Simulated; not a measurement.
Values are calculated unless marked as measured or tabulated.
All-electron atom: the actinium ion Ac3+ in [Rn]. Level of theory: Dirac Kohn-Sham, BLYP, spin-unpolarised, spherical densities, finite nucleus; Fermi nuclear charge, rms radius 5.6697 fm (a radial shooting solver on a logarithmic mesh with Libxc functionals).

Unscreened Slater integrals over Kohn-Sham orbitals (cm^-1). Large and small components are both included.

\begin{tabular}{lr}
integral & value \\ \hline
F0(6p3/2,6p3/2) & 99185 \\
F2(6p3/2,6p3/2) & 54479 \\
F0(6p3/2,6p1/2) & 104390 \\
G2(6p3/2,6p1/2) & 54699 \\
F0(6p3/2,6s1/2) & 108870 \\
G1(6p3/2,6s1/2) & 65484 \\
F0(6p3/2,5d5/2) & 120910 \\
F2(6p3/2,5d5/2) & 40033 \\
G1(6p3/2,5d5/2) & 12088 \\
G3(6p3/2,5d5/2) & 11503 \\
F0(6p1/2,6p1/2) & 110950 \\
F0(6p1/2,6s1/2) & 116760 \\
G1(6p1/2,6s1/2) & 80016 \\
F0(6p1/2,5d5/2) & 133000 \\
G3(6p1/2,5d5/2) & 17398 \\
F0(6s1/2,6s1/2) & 123930 \\
F0(6s1/2,5d5/2) & 145300 \\
G2(6s1/2,5d5/2) & 27445 \\
F0(5d5/2,5d5/2) & 202650 \\
F2(5d5/2,5d5/2) & 107380 \\
F4(5d5/2,5d5/2) & 72899 \\
\end{tabular}

Cost: the calculation behind this took 0.16 s (wall time) on one thread of Arm Neoverse V2. The host was shared, so the time is rough.
